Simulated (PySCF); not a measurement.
## How methods differ on the excitation energy of Rn

Rn [Rn] (1S) → Rn [Xe] 4f14 5d10 6s1 6p6 7s1 (3S), as a difference of total energies. Computed with PySCF 2.14 in aug-cc-pwCVTZ-PP with ECP60MDF (8s7p6d4f1g, 96 functions), with a scalar-relativistic core potential. Correlated levels: valence: 5s2 5p6 5d10 frozen; valence and next inner shell: nothing frozen outside the core potential. The calculations carry no spin-orbit coupling.

```
                            method  excitation energy (eV)
                               UHF                  24.642
                               LDA                  22.583
                              PBE0                  23.183
                            r2SCAN                  23.062
                             TPSSh                  22.998
                              BLYP                  22.284
                             B97-3                  23.304
                         BHandHLYP                  23.793
                     MP2 (valence)                  23.326
                 SCS-MP2 (valence)                  23.175
MP2 (valence and next inner shell)                  22.640
```

Task: Estimate what PBE gives.

Result: 22.401 eV, closest to BLYP among the rows shown.

Task: Estimate what SCS-MP2 (valence and next inner shell) gives.

Result: 22.545 eV, closest to LDA among the rows shown.

The upper state lies above the first ionisation limit, where it may autoionise and the basis confines it. A Rydberg-like electron needs more diffuse functions than a valence basis has.

The promoted electron is Rydberg-like, and one or two diffuse shells describe it only roughly, which tends to raise the upper state.
